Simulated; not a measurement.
A set of 12 reactions (group exchange), with CCSD(T)/CBS values in kJ/mol:

```tsv
reaction	ΔE
`[CH3][GeH]([CH3])[CH3]` + `[SiH3]CS` → `[CH3][GeH]([CH3])[SiH3]` + `CCS`	7.9
`C=C(O)B[SiH3]` + `BOC#N` → `BOB[SiH3]` + `C=C(O)C#N`	-164.9
`N[SiH2][SnH3]` + `[AlH2][SeH]` → `N[SiH2][AlH][SeH]` + `[SnH4]`	29.4
`BBC[SiH3]` + `C=CF` → `C=CBC[SiH3]` + `BF`	-248.8
`B[Te][SiH2]N` + `CBCl` → `BCBCl` + `N[SiH2][TeH]`	59.9
`[CH3][Al]([Cl])[SiH](O)F` + CH₄ → `[CH3][Al]([CH3])[Cl]` + `O[SiH2]F`	-15.0
`[SiH3]C1=CN1` + `N[CH2][Zn][F]` → `[F][Zn][CH2][SiH3]` + `NC1=CN1`	-49.3
`BOCC` + `N#CB(N)O` → `BB(N)O` + `CCOC#N`	310.3
`[CH3][AlH][S]C` + BH₃ → `[BH2][AlH][S]C` + CH₄	20.4
`CNC(C)F` + `C#C` → `C#CC(C)F` + CH₃NH₂	11.7
`[GaH2][GeH3]` + `CC=O` → `C[C](=O)[GaH2]` + GeH₄	53.0
`[SiH3]OC[TeH]` + `C[SiH3]` → `C[SiH2][TeH]` + `CO[SiH3]`	-95.8
```

Gas-phase electronic energies from the program, PBE0-D4/def2-TZVP geometries. CCSD(T)/CBS adds triple-zeta CCSD(T) − MP2 to the extrapolated MP2 energy (def2 sets, frozen cores). This one scheme is used for every species. DFT in def2-TZVPP. B3LYP here is the variant with VWN-RPA as its local correlation; programs differ in this. def2 core potentials past Kr. For Ga, Ge, Se, Sn, Te outer-core shells are correlated without core-valence functions, which leaves a few kJ/mol of doubt a bond. Scalar relativity is left out up to krypton. Each species was taken in one conformer, which may not be the lowest.

(1) Give the mean, mean absolute and largest difference (level minus CCSD(T)/CBS, kJ/mol) for: r2SCAN-D4, PBE0-D4, B3LYP-D4, ωB97M-V, B2PLYP, PBE, PBE0, B3LYP, HF/def2-TZVPP, CCSD/def2-TZVPP, HF/def2-QZVPP, SCS-MP2/def2-QZVPP, HF/CBS(def2), CCSD/CBS(def2). (Estimate.)

The largest T1 diagnostic in the set is 0.017, for `C[C](=O)[GaH2]` (customary mark 0.02).

CCSD(T)/CBS is a level of theory with its own doubt, and the functionals carry their triple-zeta basis error, so these figures describe this set and don't rank the functionals.

Results:

(1) The program gave:
```
             level  mean  mean absolute  largest
         r2SCAN-D4  -1.5            6.5    -17.4
           PBE0-D4  -1.7            9.5     17.6
          B3LYP-D4  -0.3            4.9      9.9
           ωB97M-V  -0.5            3.8     -9.2
            B2PLYP  -0.8            1.8     -6.1
               PBE  -0.9           11.6     29.2
              PBE0  -2.0           10.0     21.1
             B3LYP  -0.9            5.3     15.8
     HF/def2-TZVPP  -3.3            5.8    -15.2
   CCSD/def2-TZVPP  -0.8            2.0     -5.4
     HF/def2-QZVPP  -3.4            5.8    -16.2
SCS-MP2/def2-QZVPP  -0.5            4.2     -8.8
      HF/CBS(def2)  -3.4            5.8    -16.3
    CCSD/CBS(def2)  -0.4            1.8     -4.5
```

Wall times of runs on species here (4 to 14 atoms): PBE0-D4/def2-TZVPP single point (47 runs), 0.25 to 5 s each on 2 to 4 threads, plus one NVIDIA H100 GPU for one of the runs; B3LYP-D4/def2-TZVPP single point (47 runs), 0.4 to 8 s each on 2 to 4 threads, plus one NVIDIA H100 GPU for one of the runs; B97M-V/def2-TZVPP single point (38 runs), 0.85 to 16 s each on 2 to 4 threads; wB97M-V/def2-TZVPP single point (47 runs), 0.9 to 20 s each on 2 to 4 threads, plus one NVIDIA H100 GPU for one of the runs; MP2/def2-QZVPP single point (37 runs), 4.9 to 38 s each on 2 to 4 threads, plus one NVIDIA H100 GPU for one of the runs; PBE0-D4/def2-TZVP vibrational analysis (38 runs), 1.7 s to 4.1 min each on 2 to 4 threads. They ran on various AMD EPYC, Arm Neoverse and Intel Xeon processors (where recorded). Some hosts and some GPUs were shared with other jobs. The program was a development build.
